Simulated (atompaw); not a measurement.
**Scattering properties, PAW (atompaw) potential for berkelium (Bk)**

```json
{
 "Element": "Bk",
 "Generator": "atompaw 4.2.0.5",
 "Type": "PAW",
 "Functional": "LDA (PW92)",
 "Relativity": "scalar-relativistic",
 "Frozen core": "[Rn] 5f8",
 "Valence charge": "3",
 "Reference configuration": "6d1 7s1 7p0 (charge +1)",
 "Partial waves": "7s (bound): rc 2.65 bohr; 7s channel at 0.2 Ry: rc 2.65 bohr; 7p (bound, empty): rc 3.00 bohr; 7p channel at 0.1 Ry: rc 3.00 bohr; 6d (bound): rc 3.00 bohr; 6d channel at 0.65 Ry: rc 3.00 bohr",
 "Local potential": "bessel scheme, radius 2.85 bohr",
 "Core correction": "smooth core density matched at 2.95 bohr",
 "Augmentation charge": "gaussian compensation charge, radius 2.45 bohr; PAW radius 3.00 bohr; waves and projectors: custom rrkj gramschmidtortho"
}
```

The phase is arctan(r·u′/u) with u = r·R(r), unwrapped; energies in Ry, scanned from -3 to 5 Ry. A pole is an energy at which the radial function vanishes at the test radius. The pseudo phase is shifted by a multiple of π to meet the all-electron one at the reference energy, and phase errors are pseudo minus all-electron; the curves can meet again beyond the range given. Levels narrower than the energy grid can be missing from the lists of poles.

```tsv
channel	radius (bohr)	reference energy (Ry)	poles, all-electron	poles, pseudo	unbroken range about the reference energy with phases within 0.05 rad	phase error 1 Ry above the reference energy (rad)
s	3.01	-0.76	1.42	1.42	below 3.9	+0.000
p	3.01	-0.42	-2.30, 3.25	-1.90, 3.56	above -1.7	+0.003
d	3.01	-0.59	0.23	0.23	below 2.4	-0.000
```

Note: ghost states, extra bound levels that the all-electron valence spectrum of the same l lacks: s at -53.1 eV, p at -26.9 eV. A true bound ghost makes a file unfit for plane-wave use.

Phases in the s channel:

```json
{"E (Ry)": "-3.00", "all-electron": "1.322", "pseudo": "1.325"}
{"E (Ry)": "-2.52", "all-electron": "1.279", "pseudo": "1.280"}
{"E (Ry)": "-2.04", "all-electron": "1.210", "pseudo": "1.210"}
{"E (Ry)": "-1.56", "all-electron": "1.074", "pseudo": "1.074"}
{"E (Ry)": "-1.08", "all-electron": "0.711", "pseudo": "0.711"}
{"E (Ry)": "-0.60", "all-electron": "-0.406", "pseudo": "-0.406"}
{"E (Ry)": "-0.12", "all-electron": "-1.161", "pseudo": "-1.161"}
{"E (Ry)": "0.36", "all-electron": "-1.392", "pseudo": "-1.392"}
{"E (Ry)": "0.84", "all-electron": "-1.496", "pseudo": "-1.496"}
{"E (Ry)": "1.32", "all-electron": "-1.560", "pseudo": "-1.560"}
{"E (Ry)": "1.80", "all-electron": "-1.608", "pseudo": "-1.608"}
{"E (Ry)": "2.28", "all-electron": "-1.650", "pseudo": "-1.651"}
{"E (Ry)": "2.76", "all-electron": "-1.694", "pseudo": "-1.698"}
{"E (Ry)": "3.24", "all-electron": "-1.750", "pseudo": "-1.759"}
{"E (Ry)": "3.72", "all-electron": "-1.835", "pseudo": "-1.865"}
{"E (Ry)": "4.20", "all-electron": "-2.005", "pseudo": "-2.134"}
{"E (Ry)": "4.68", "all-electron": "-2.519", "pseudo": "-3.316"}
```

Timing: the atompaw run behind this took 7.1 s on one thread (processor not recorded).
